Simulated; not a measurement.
RuCp(cyclohexadienyl) (C₁₁H₁₂Ru) was relaxed with PBE-D4 (def2-SVP) in these states: charge +1 doublet, charge -1 doublet, neutral singlet, neutral triplet. The geometries follow in no particular order.

In the def2 sets Ru takes a core potential; there is no spin–orbit coupling.

A:

```csv
atom,x (Å),y (Å),z (Å)
Ru1,0.2048,0.1451,0.0349
C2,1.7074,1.5053,0.9379
C3,0.9712,2.1804,-0.1162
C4,1.3217,1.5586,-1.3811
C5,2.2246,0.4919,-1.1135
C6,2.4313,0.4245,0.3142
H7,1.7661,1.8046,1.9933
H8,0.3578,3.0854,0.0001
H9,0.9582,1.8633,-2.3717
H10,2.6445,-0.1983,-1.8575
H11,3.0993,-0.2822,0.8260
C12,-1.8252,-1.4140,-1.0148
C13,-1.8498,0.0339,-0.5443
C14,-1.7871,0.2567,0.8840
C15,-1.4115,-0.8520,1.7576
C16,-0.4284,-1.6861,1.0720
C17,-0.5265,-1.8593,-0.3560
H18,-1.7305,-1.4578,-2.1207
H19,-2.7347,-2.0212,-0.7269
H20,-2.2986,0.8164,-1.1843
H21,-2.1853,1.1938,1.3169
H22,-1.2996,-0.6687,2.8395
H23,0.2788,-2.3033,1.6569
H24,0.1115,-2.6170,-0.8461
```

B:

```xyz
24

Ru    0.086   -0.175   -0.062
C     1.053   -1.682   -1.361
C    -0.163   -2.240   -0.832
C    -0.049   -2.283    0.600
C     1.245   -1.757    0.958
C     1.928   -1.398   -0.255
H     1.284   -1.528   -2.423
H    -1.029   -2.572   -1.419
H    -0.807   -2.666    1.296
H     1.649   -1.671    1.975
H     2.938   -0.973   -0.324
C    -1.084    1.540    1.447
C    -1.829    0.819    0.337
C    -1.482    1.049   -1.019
C    -0.197    1.598   -1.342
C     0.732    1.920   -0.297
C     0.376    1.687    1.057
H    -1.195    1.014    2.416
H    -1.538    2.559    1.611
H    -2.775    0.311    0.575
H    -2.132    0.686   -1.831
H     0.107    1.698   -2.394
H     1.758    2.216   -0.562
H     1.124    1.849    1.848
```

C:

```tsv
atom	x (Å)	y (Å)	z (Å)
Ru1	0.2459	0.1126	-0.0740
C2	2.0652	1.1700	-0.7179
C3	1.1792	2.0981	-0.0591
C4	-0.0425	2.1681	-0.8277
C5	0.0856	1.2821	-1.9454
C6	1.3856	0.6591	-1.8818
H7	3.0891	0.9252	-0.4091
H8	1.4052	2.6826	0.8414
H9	-0.9152	2.7915	-0.5982
H10	-0.6760	1.1054	-2.7148
H11	1.7933	-0.0509	-2.6120
C12	-2.1380	-1.0908	0.7256
C13	-1.2656	-0.1066	1.4857
C14	0.0123	-0.5344	1.9712
C15	0.7094	-1.5591	1.2403
C16	0.1172	-2.0404	0.0204
C17	-1.1666	-1.5296	-0.3569
H18	-2.9899	-0.5534	0.2650
H19	-2.5649	-1.9219	1.3443
H20	-1.7253	0.7739	1.9637
H21	0.5208	-0.0209	2.8028
H22	1.7164	-1.8816	1.5435
H23	0.7063	-2.6867	-0.6495
H24	-1.5475	-1.7924	-1.3574
```

D:

```xyz
24

Ru    0.1290    0.1367   -0.0459
C     0.4781    2.4570   -0.3743
C     0.8570    1.7907   -1.5837
C     1.8384    0.8012   -1.2298
C     2.1345    0.9531    0.1919
C     1.3303    2.0342    0.6961
H    -0.3026    3.2251   -0.2941
H     0.4090    1.9403   -2.5732
H     2.3739    0.1477   -1.9307
H     2.9314    0.4346    0.7406
H     1.3050    2.4031    1.7283
C    -0.2191   -2.3676    0.2812
C    -0.7318   -1.5967   -0.9422
C    -1.9079   -0.7946   -0.7819
C    -2.1058   -0.1861    0.5002
C    -1.3626   -0.5666    1.6630
C    -0.1887   -1.3597    1.4387
H     0.7911   -2.7805    0.0913
H    -0.8847   -3.2394    0.5203
H    -0.4798   -1.9858   -1.9424
H    -2.4733   -0.4296   -1.6517
H    -2.8888    0.5821    0.6026
H    -1.5200   -0.0321    2.6112
H     0.4874   -1.5670    2.2846
```

Problem. Judge from the bond lengths which geometry belongs to which state (an estimate).

Solution. A is the charge -1 doublet (Ru1–C15 2.564 Å, Ru1–C16 2.198 Å, Ru1–C14 2.168 Å); B is the charge +1 doublet (Ru1–C15 2.205 Å, Ru1–C16 2.205 Å, Ru1–C14 2.208 Å); C is the neutral singlet (Ru1–C15 2.176 Å, Ru1–C16 2.159 Å, Ru1–C14 2.158 Å); D is the neutral triplet (Ru1–C15 2.323 Å, Ru1–C16 2.375 Å, Ru1–C14 2.358 Å).

At PBE-D4/def2-SVP the highest occupied level of the relaxed charge -1 doublet lies above zero (up to 2.49 eV). By energy differences, losing it releases 0.97 eV (each at its own geometry, to the charge 0 singlet, at PBE0-D4/def2-TZVP). At PBE0-D4/def2-TZVP a singlet lies 2.44 eV below the neutral triplet.

Time and hardware: 4 timed runs behind this (PBE-D4/def2-SVP relaxation; inputs of 24 atoms) needed 15 to 69 s of wall time each, on one NVIDIA H100 GPU, with 2 threads of AMD EPYC 7R13. Launch command: `dft run in.yaml --threads 2 --pin off --events-out ev --progress --plain --max-ram 22528MiB --backend cuda --devices 0, --max-vram 18GiB`. The hosts and some GPUs were shared, so the times are rough. The program was a development build.
